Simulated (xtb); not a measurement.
O2Zr, charge +1, doublet, geometry from GFN2-xTB (such geometries of metal compounds can be far from the true shape) (the multiplicity is a formal guess). Base run: xtb with GFN2-xTB.

xtb was given this input:
```
$ xtb mol.xyz --gfn 2 --chrg 1 --uhf 1 --json

# file mol.xyz
3

Zr    -0.15826003    -0.17493685    -0.22637589
O      1.46587311     0.63453628    -0.33464232
O     -0.67457295     0.24014796     1.46652175
```

Variants of this job, named by their change:

```
change                        ΔE vs base (kcal/mol)  SCF cycles
----------------------------  ---------------------  ----------
base                                          0.000          12
charge = 0; multiplicity = 1                 -347.1          12
charge = 1; multiplicity = 4                   85.7          14
charge = 2; multiplicity = 3                  544.7          13
charge = 1; multiplicity = 6                  240.5          11
charge = 2; multiplicity = 1                  540.9          14
charge = 3; multiplicity = 2                 1284.3          16
```

All states are at the same geometry, so the differences are vertical. In GFN-xTB differences between charges lack an empirical shift and aren't ionisation energies, and spin states lack spin polarisation.
